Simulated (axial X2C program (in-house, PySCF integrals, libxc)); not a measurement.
## McF: cheaper levels and CCSD(T), 2c

Calculated with an in-house all-electron X2C program for linear molecules (integrals from PySCF). Two-component (2c) means X2C with spin–orbit coupling and atomic mean-field two-electron Coulomb and Gaunt terms. Basis: Mc dyall-cv3z [14s16p11d8f1g], F dyall-av3z [7s6p3d2f] (cores contracted in-house); Gaussian nuclei, density fitting, unrestricted open shells. Masses: Mc 290 u (mass number), F 18.998 u.

State: Ω = 0 (closed shell); fragments Mc + F.

```
level  Re (Å)  ωe (cm⁻¹)  De (eV)
 PBE0   2.301      392.5     4.13
   HF   2.331      374.8     2.24
  MP2   2.289      400.4     4.44
 CCSD   2.298      397.1     4.00
 BLYP   2.348      366.5     4.53
```

Correlated methods: 22 electrons correlated (number of frozen shells: Mc 6 s, 5 p, 3 d, 2 f; F 1 s), 246 virtual spin orbitals or spinors in MP2, 110 natural virtuals in coupled cluster.

CCSD(T), same Hamiltonian and basis:

Re = 2.297 Å, ωe = 397.4 cm⁻¹; T1 = 0.013 (Lee–Taylor normalisation).

(1) Give the differences from CCSD(T) in the columns below.

The state is a single determinant with fixed occupations, the lowest that a limited PBE0 search found. The closed shell is kept restricted, so the energy runs too high when the bond is stretched far. Dissociation energies refer to the lowest single-determinant-based atoms at the same level and basis. De is not given where an atomic determinant may have missed its ground term or J level, or where the truncated virtual space spoils (T). Coupled cluster ran in a truncated set of natural virtual spinors; the MP2 energy of the rest was added. (T) has no such correction and the atoms are truncated less, which lowers De at CCSD(T) by a hundredth of an eV or more. The 2c atoms are single determinants rather than J levels; their spin–orbit lowering is only partly caught, and De is too large by that part. This holds for PBE0, BLYP. Without a current term, density functionals place determinants with orbital angular momentum somewhat too high. The 2c closed shell (π1/2)² is the Ω = 0⁺ component of the spin-free π² triplet, mixed with the ¹Σ⁺ state; no single spin-free determinant represents it.

Results:

(1) 

```tsv
level	ΔRe (Å)	Δωe (cm⁻¹)
PBE0	0.004	-5
HF	0.034	-23
MP2	-0.008	3
CCSD	0.001	0
BLYP	0.051	-31
```

Cost: 5 timed runs behind this (inputs of 2 atoms) took 5.2 s to 5 min of wall time each (median 9.8 s), on one thread of Intel Xeon at 2.3 GHz. The hosts were shared with other jobs.
